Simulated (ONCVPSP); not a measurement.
## antimony (Sb): ONCV pseudisation with PBE, scalar-relativistic reference atom.

The input file (ONCVPSP 4.0.1):

```
# ATOM AND REFERENCE CONFIGURATION
# atsym  z   nc   nv     iexc    psfile
  Sb 51.00    6    5        4      upf
#
#   n    l    f
    1    0    2.00
    2    0    2.00
    2    1    6.00
    3    0    2.00
    3    1    6.00
    3    2   10.00
    4    0    2.00
    4    1    6.00
    4    2   10.00
    5    0    2.00
    5    1    3.00
#
# PSEUDOPOTENTIAL AND OPTIMIZATION
# lmax
    2
#
#   l,   rc,      ep,       ncon, nbas, qcut
    0    1.45    0.00    4    7    6.50
    1    1.50    0.00    5    9    8.30
    2    1.20    0.00    3    7   12.90
#
# LOCAL POTENTIAL
# lloc, lpopt,  rc(5),   dvloc0
    4    5    1.05    0.00
#
# VANDERBILT-KLEINMAN-BYLANDER PROJECTORs
# l, nproj, debl
    0    2    2.40
    1    2    1.80
    2    2    2.00
#
# MODEL CORE CHARGE
# icmod, fcfact, rcfact
    0    0.00    0.00
#
# LOG DERIVATIVE ANALYSIS
# epsh1, epsh2, depsh
   -7.00    5.00    0.04
#
# OUTPUT GRID
# rlmax, drl
    6.00    0.01
#
# TEST CONFIGURATIONS
# ncnf
    4
# nvcnf
#   n    l    f
    5
    4    0    2.00
    4    1    6.00
    4    2   10.00
    5    0    2.00
    5    1    2.00
#
    5
    4    0    2.00
    4    1    6.00
    4    2   10.00
    5    0    2.00
    5    1    1.00
#
    5
    4    0    2.00
    4    1    6.00
    4    2   10.00
    5    0    2.00
    5    1    0.00
#
    5
    4    0    1.00
    4    1    6.00
    4    2   10.00
    5    0    2.00
    5    1    3.00
#
```

Command:

```bash
oncvpsp.x < Sb.dat > Sb.out
```

Output (shortened: citation, most of the input echo, consistency checks and plot data are left out):

```
ONCVPSP  (Optimized Norm-Conservinng Vanderbilt PSeudopotential)
scalar-relativistic version 4.0.1

#   n    l    f        energy (Ha)
    1    0    2.00    -1.1137177E+03
    2    0    2.00    -1.6947481E+02
    2    1    6.00    -1.5214197E+02
    3    0    2.00    -3.3226150E+01
    3    1    6.00    -2.7576610E+01
    3    2   10.00    -1.8957814E+01
    4    0    2.00    -5.4695594E+00
    4    1    6.00    -3.7406078E+00
    4    2   10.00    -1.2313839E+00
    5    0    2.00    -4.7152657E-01
    5    1    3.00    -1.7742736E-01

Reference configufation results
  iterations    25
  all-electron total energy (Ha)   -6.48145081D+03

Begin loop to  construct optimized pseudo wave functions
and semi-local pseudopoentials for all angular momenta

Calculating optimized projector #   1

 for l=   0

    Fraction of norm inside rc  0.981281
    Optimizing pswf for qcut=   6.50 a_B^-1,  ecut=  21.12 Ha
    Residual kinetic energy error=  2.97D-04 Ha

    Energy error per electron        Cutoff
         Ha          eV             Ha
         0.01000     0.27211        9.27
         0.00100     0.02721       14.80
         0.00010     0.00272       48.85
         0.00001     0.00027       64.47

Calculating optimized projector #   2

 for l=   0

    Fraction of norm inside rc  0.131193
    Optimizing pswf for qcut=   6.50 a_B^-1,  ecut=  21.12 Ha
    Residual kinetic energy error=  1.08D-03 Ha

    Energy error per electron        Cutoff
         Ha          eV             Ha
         0.01000     0.27211        8.89
         0.00100     0.02721       21.47
         0.00010     0.00272       68.71
         0.00001     0.00027       84.34

Calculating optimized projector #   1

 for l=   1

    Fraction of norm inside rc  0.968645
    Optimizing pswf for qcut=   8.30 a_B^-1,  ecut=  34.49 Ha
    Residual kinetic energy error=  3.90D-06 Ha

    Energy error per electron        Cutoff
         Ha          eV             Ha
         0.01000     0.27211       20.58
         0.00100     0.02721       25.38
         0.00010     0.00272       29.25
         0.00001     0.00027       33.13

Calculating optimized projector #   2

 for l=   1

    Fraction of norm inside rc  0.061562
    Optimizing pswf for qcut=   8.30 a_B^-1,  ecut=  34.49 Ha
    Residual kinetic energy error=  6.46D-06 Ha

    Energy error per electron        Cutoff
         Ha          eV             Ha
         0.01000     0.27211       15.79
         0.00100     0.02721       21.21
         0.00010     0.00272       25.45
         0.00001     0.00027       30.51

   Wellstate for l =  2  n =  5
     eigenvalue =   0.7686
     asymptotic potential =   1.2686
     half-point radius =  2.9429

Calculating optimized projector #   1

 for l=   2

    Fraction of norm inside rc  0.712297
    Optimizing pswf for qcut=  12.90 a_B^-1,  ecut=  83.22 Ha
    Residual kinetic energy error=  2.04D-08 Ha

    Energy error per electron        Cutoff
         Ha          eV             Ha
         0.01000     0.27211       39.09
         0.00100     0.02721       49.69
         0.00010     0.00272       58.84
         0.00001     0.00027       66.61

Calculating optimized projector #   2

 for l=   2

    Fraction of norm inside rc  0.081908
    Optimizing pswf for qcut=  12.90 a_B^-1,  ecut=  83.22 Ha
    Residual kinetic energy error=  7.49D-09 Ha

    Energy error per electron        Cutoff
         Ha          eV             Ha
         0.01000     0.27211       32.94
         0.00100     0.02721       44.74
         0.00010     0.00272       55.14
         0.00001     0.00027       64.04

Construct Vanderbilt / Kleinmman-Bylander projectors

B matrix Hermiticity error, ll=   0
   1   2    1.0258E-03

  Orthonormal projector coefficients  1.3094E+01  2.8420E+00

B matrix Hermiticity error, ll=   1
   1   2    4.8973E-04

  Orthonormal projector coefficients  7.8600E+00  1.2178E+00

B matrix Hermiticity error, ll=   2
   1   2    3.4105E-04

  Orthonormal projector coefficients  1.1443E+00  6.4655E-02

Pseudoatom total energy -241.213994

Diagnostic tests using Vanderbilt-Kleinman-Bylander pseudopotentials
  1 or more projectors used as specified by nproj input data

   l    rcore       rmatch      e in        delta e   norm test  slope test

   0   1.4500449   1.4940714  -5.4695594   0.0000076   1.0003029   1.0002682
   0   1.4500449   1.4940714  -0.4715266   0.0000064   1.0000520   1.0000386

   1   1.5030359   1.5486713  -3.7406078   0.0000076   1.0002501   1.0002401
   1   1.5030359   1.5486713  -0.1774274   0.0000086   1.0000557   1.0000415

   2   1.2046033   1.2411777  -1.2313839   0.0000104   1.0001905   1.0002394
   2   1.2046033   1.2411777   0.7686161   0.0000782   1.0004143   1.0004143

 Testing for bound ghosts
   n   l    E NL Schr. Eq   E Basis Diag.   E Cutoff

   1   0       -5.469552       -5.469550     91.05
   2   0       -0.471520       -0.444346     91.05

   2   1       -3.740600       -3.740600    176.08
   3   1       -0.177419       -0.106101    176.08

   3   2       -1.231373       -1.230326    178.09

 Testing for highly-localized positive-energy ghosts
       l    <radius>/rc     E Basis Diag.   E Cutoff

       0        0.968745        7.386652     91.05  WARNING - GHOST(+)

Test configuration 0

   n   l     f        eae           eps        diff
   1   0  2.0000-1113.71769235
   2   0  2.0000 -169.47480926
   2   1  6.0000 -152.14197159
   3   0  2.0000  -33.22614957
   3   1  6.0000  -27.57660970
   3   2 10.0000  -18.95781436
   4   0  2.0000   -5.46955942   -5.46955187    7.55D-06
   4   1  6.0000   -3.74060781   -3.74060016    7.65D-06
   4   2 10.0000   -1.23138386   -1.23137346    1.04D-05
   5   0  2.0000   -0.47152657   -0.47152015    6.42D-06
   5   1  3.0000   -0.17742736   -0.17741879    8.57D-06

    Total energies and differences
      AE_ref= -6.48145081D+03  AE_tst= -6.48145081D+03  dif=  0.00D+00
      PS_ref= -2.41213994D+02  PS_tst= -2.41213994D+02  dif=  1.42D-13
      PSP excitation error= -1.42D-13

Test configuration 1

   n   l     f        eae           eps        diff
   1   0  2.0000-1114.03413789
   2   0  2.0000 -169.78975401
   2   1  6.0000 -152.45709383
   3   0  2.0000  -33.54052377
   3   1  6.0000  -27.89099726
   3   2 10.0000  -19.27218047
   4   0  2.0000   -5.78291286   -5.78304969   -1.37D-04
   4   1  6.0000   -4.05387737   -4.05387147    5.90D-06
   4   2 10.0000   -1.54373569   -1.54370961    2.61D-05
   5   0  2.0000   -0.75847059   -0.75847109   -4.99D-07
   5   1  2.0000   -0.44074538   -0.44072959    1.58D-05

    Total energies and differences
      AE_ref= -6.48145081D+03  AE_tst= -6.48114516D+03  dif=  3.06D-01
      PS_ref= -2.41213994D+02  PS_tst= -2.40908277D+02  dif=  3.06D-01
      PSP excitation error= -6.28D-05

Test configuration 2

   n   l     f        eae           eps        diff
   1   0  2.0000-1114.40503870
   2   0  2.0000 -170.15759820
   2   1  6.0000 -152.82527887
   3   0  2.0000  -33.90719696
   3   1  6.0000  -28.25769439
   3   2 10.0000  -19.63884373
   4   0  2.0000   -6.14729266   -6.14782855   -5.36D-04
   4   1  6.0000   -4.41798677   -4.41803057   -4.38D-05
   4   2 10.0000   -1.90576267   -1.90570139    6.13D-05
   5   0  2.0000   -1.08105357   -1.08108223   -2.87D-05
   5   1  1.0000   -0.73798249   -0.73795766    2.48D-05

    Total energies and differences
      AE_ref= -6.48145081D+03  AE_tst= -6.48055833D+03  dif=  8.92D-01
      PS_ref= -2.41213994D+02  PS_tst= -2.40321321D+02  dif=  8.93D-01
      PSP excitation error= -1.90D-04

Test configuration 3

   n   l     f        eae           eps        diff
   1   0  2.0000-1114.82081685
   2   0  2.0000 -170.56853830
   2   1  6.0000 -153.23674348
   3   0  2.0000  -34.31627465
   3   1  6.0000  -28.66680760
   3   2 10.0000  -20.04791085
   4   0  2.0000   -6.55256835   -6.55381052   -1.24D-03
   4   1  6.0000   -4.82272418   -4.82288178   -1.58D-04
   4   2 10.0000   -2.30697675   -2.30686058    1.16D-04
   5   0  2.0000   -1.42976855   -1.42986177   -9.32D-05

    Total energies and differences
      AE_ref= -6.48145081D+03  AE_tst= -6.47966114D+03  dif=  1.79D+00
      PS_ref= -2.41213994D+02  PS_tst= -2.39423937D+02  dif=  1.79D+00
      PSP excitation error= -3.90D-04

Test configuration 4

   n   l     f        eae           eps        diff
   1   0  2.0000-1114.52994504
   2   0  2.0000 -170.24250758
   2   1  6.0000 -152.91230261
   3   0  2.0000  -33.97897477
   3   1  6.0000  -28.32944055
   3   2 10.0000  -19.71078349
   4   0  1.0000   -6.12147512   -6.15448250   -3.30D-02
   4   1  6.0000   -4.37492661   -4.38915803   -1.42D-02
   4   2 10.0000   -1.82073526   -1.82305703   -2.32D-03
   5   0  2.0000   -0.84583621   -0.84706934   -1.23D-03
   5   1  3.0000   -0.49805154   -0.49840995   -3.58D-04

    Total energies and differences
      AE_ref= -6.48145081D+03  AE_tst= -6.47566456D+03  dif=  5.79D+00
      PS_ref= -2.41213994D+02  PS_tst= -2.35408859D+02  dif=  5.81D+00
      PSP excitation error= -1.89D-02
```

The run took about 4 s on one core of a shared server CPU.
